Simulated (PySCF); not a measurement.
Isomers of C5H11FSi2.

All values: PBE0/pcSseg-1 (PySCF) at GFN2-xTB geometries, gas phase, one conformer each.

(1) Rank by the highest Hirshfeld charge on any atom, lowest value first.
A. `[CH3:1][SiH2:2][C:3]1=[CH:4][CH2:5][SiH2:6][C@@H:7]1[F:8]` with C1–Si2–C3–C4 105°, C3–C4–C5–Si6 6°, C4–C5–Si6–C7 -8°, C5–Si6–C7–F8 129°, Si2–C3–C7–Si6 172°
B. `[F:1][C@@H:2]1[SiH2:3][CH:4]=[C:5]1[CH2:6][CH2:7][SiH3:8]` with C4–C5–C6–C7 121°, C5–C6–C7–Si8 -59°
C. `[CH3:1][CH2:2][C@@H:3]([SiH3:4])[C:5]#[C:6][SiH2:7][F:8]` with C1–C2–C3–Si4 176°

(2) Rank by the highest IAO charge on any atom, lowest value first.
A. `[CH3:1][SiH2:2][CH2:3][C@@H:4]1[CH:5]=[CH:6][Si@H:7]1[F:8]` with C1–Si2–C3–C4 180°, Si2–C3–C4–C5 177°
B. `[CH3:1][CH2:2][C@@H:3]([SiH3:4])[C:5]#[C:6][SiH2:7][F:8]` with C1–C2–C3–Si4 176°
C. `[F:1][C@@H:2]1[SiH2:3][CH:4]=[C:5]1[CH2:6][CH2:7][SiH3:8]` with C4–C5–C6–C7 121°, C5–C6–C7–Si8 -59°
D. `[CH3:1][SiH2:2][C:3]1=[CH:4][CH2:5][SiH2:6][C@@H:7]1[F:8]` with C1–Si2–C3–C4 105°, C3–C4–C5–Si6 6°, C4–C5–Si6–C7 -8°, C5–Si6–C7–F8 129°, Si2–C3–C7–Si6 172°

## Answers

(1) B (+0.337 e), A (+0.348 e), C (+0.438 e).

(2) C (+0.731 e), D (+0.763 e), B (+1.111 e), A (+1.174 e).

All values together:

```csv
SMILES,μ (D),HOMO (eV),LUMO (eV),lowest IAO charge (e),highest IAO charge (e),lowest Hirshfeld charge (e),highest Hirshfeld charge (e)
F[C@@H]1[SiH2]C=C1CC[SiH3],1.31,-7.67,-0.40,-0.532 (C),+0.731 (Si),-0.152 (C),+0.337 (Si)
CC[C@@H]([SiH3])C#C[SiH2]F,2.85,-7.66,-0.51,-0.543 (F),+1.111 (Si),-0.212 (F),+0.438 (Si)
C[SiH2]C[C@@H]1C=C[Si@H]1F,2.35,-7.80,-0.54,-0.715 (C),+1.174 (Si),-0.213 (C),+0.436 (Si)
C[SiH2]C1=CC[SiH2][C@@H]1F,1.98,-7.44,-0.30,-0.716 (C),+0.763 (Si),-0.214 (C),+0.348 (Si)
```

Conformers: `[F:1][C@@H:2]1[SiH2:3][CH:4]=[C:5]1[CH2:6][CH2:7][SiH3:8]` with C4–C5–C6–C7 121°, C5–C6–C7–Si8 -59°; `[CH3:1][CH2:2][C@@H:3]([SiH3:4])[C:5]#[C:6][SiH2:7][F:8]` with C1–C2–C3–Si4 176°; `[CH3:1][SiH2:2][CH2:3][C@@H:4]1[CH:5]=[CH:6][Si@H:7]1[F:8]` with C1–Si2–C3–C4 180°, Si2–C3–C4–C5 177°; `[CH3:1][SiH2:2][C:3]1=[CH:4][CH2:5][SiH2:6][C@@H:7]1[F:8]` with C1–Si2–C3–C4 105°, C3–C4–C5–Si6 6°, C4–C5–Si6–C7 -8°, C5–Si6–C7–F8 129°, Si2–C3–C7–Si6 172°.

Run times: 4 timed runs behind this (PBE0/pcSseg-1 NMR shielding; inputs of 19 atoms) took 66 to 85 s of wall time each, on one thread of Arm Neoverse N1. The hosts were shared, so the times are rough.
